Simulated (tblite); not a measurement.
Parent: `[cH:1]1[n:2][nH:3][cH:4][p:5]1`, C2H3N2P.

The geometries are computed with GFN2-xTB (gas phase). One conformer each, not checked by frequencies here.

```json
{"coordinate of the parent": "C1–N2", "value": "1.305 Å"}
{"coordinate of the parent": "N2–N3", "value": "1.318 Å"}
{"coordinate of the parent": "N3–C4", "value": "1.346 Å"}
{"coordinate of the parent": "C4–P5", "value": "1.722 Å"}
{"coordinate of the parent": "C1–P5", "value": "1.762 Å"}
{"coordinate of the parent": "N2–C1–P5", "value": "115.9°"}
{"coordinate of the parent": "C1–N2–N3", "value": "110.0°"}
{"coordinate of the parent": "N2–N3–C4", "value": "116.7°"}
{"coordinate of the parent": "N3–C4–P5", "value": "111.7°"}
{"coordinate of the parent": "C1–P5–C4", "value": "85.7°"}
```

**Question.** How does the shared frame change in `[CH3:1][CH2:2][c:3]1[nH:4][n:5][cH:6][p:7]1` with C1–C2–C3–N4 -83°, C4H7N2P? Atoms pair as C1 = C6, N2 = N5, N3 = N4, C4 = C3, P5 = P7 (parent first).

**Answer.** 
```
  parent  relative  value in the relative  change
   C1–N2     C6–N5                1.305 Å   0.000
   N2–N3     N5–N4                1.321 Å  +0.003
   N3–C4     N4–C3                1.348 Å  +0.002
   C4–P5     C3–P7                1.733 Å  +0.011
   C1–P5     C6–P7                1.761 Å  -0.001
N2–C1–P5  N5–C6–P7                 116.0°    +0.1
C1–N2–N3  C6–N5–N4                 109.8°    -0.2
N2–N3–C4  N5–N4–C3                 117.4°    +0.7
N3–C4–P5  N4–C3–P7                 110.8°    -0.9
C1–P5–C4  C6–P7–C3                  86.0°    +0.3
```

Of the parent's bonds, C4–P5 changes most (+0.011 Å). Bonds of the relative outside the shared frame: C1–C2 1.531, C2–C3 1.491 Å. Point group Cs → C1.

**Question.** How does the shared frame change in `[CH3:1][C:2]([CH3:3])([CH3:4])[c:5]1[n:6][nH:7][cH:8][p:9]1`, C6H11N2P? Atoms pair as C1 = C5, N2 = N6, N3 = N7, C4 = C8, P5 = P9 (parent first).

**Answer.** 
```tsv
parent	relative	value in the relative	change
C1–N2	C5–N6	1.306 Å	+0.001
N2–N3	N6–N7	1.322 Å	+0.004
N3–C4	N7–C8	1.346 Å	0.000
C4–P5	C8–P9	1.718 Å	-0.004
C1–P5	C5–P9	1.780 Å	+0.018
N2–C1–P5	N6–C5–P9	114.8°	-1.1
C1–N2–N3	C5–N6–N7	110.7°	+0.7
N2–N3–C4	N6–N7–C8	116.7°	0.0
N3–C4–P5	N7–C8–P9	111.9°	+0.2
C1–P5–C4	C5–P9–C8	86.1°	+0.4
```

Of the parent's bonds, C1–P5 changes most (+0.018 Å). Bonds of the relative outside the shared frame: C1–C2 1.532, C2–C3 1.532, C2–C4 1.529, C2–C5 1.503 Å. Point group Cs → Cs.

**Question.** How does the shared frame change in `[CH3:1][SiH:2]([CH3:3])[n:4]1[cH:5][p:6][cH:7][n:8]1` with C1–Si2–N4–C5 -120°, C4H9N2PSi? Atoms pair as C1 = C7, N2 = N8, N3 = N4, C4 = C5, P5 = P6 (parent first).

**Answer.** 
```csv
parent,relative,value in the relative,change
C1–N2,C7–N8,1.302 Å,-0.003
N2–N3,N8–N4,1.328 Å,+0.010
N3–C4,N4–C5,1.346 Å,0.000
C4–P5,C5–P6,1.717 Å,-0.005
C1–P5,C7–P6,1.764 Å,+0.002
N2–C1–P5,N8–C7–P6,115.5°,-0.4
C1–N2–N3,C7–N8–N4,111.2°,+1.2
N2–N3–C4,N8–N4–C5,114.7°,-2.0
N3–C4–P5,N4–C5–P6,113.2°,+1.5
C1–P5–C4,C7–P6–C5,85.4°,-0.3
```

Of the parent's bonds, N2–N3 changes most (+0.010 Å). Bonds of the relative outside the shared frame: C1–Si2 1.895, Si2–C3 1.895, Si2–N4 1.777 Å. Point group Cs → Cs.

Cost: of two of the runs behind this (GFN2-xTB geometry optimisation; inputs of 17 to 20 atoms), the shorter took 0.29 s of wall time and the longer 0.49 s, on one thread of Arm Neoverse V1 or Intel Xeon Platinum 8488C. The hosts were shared, so the times are rough.
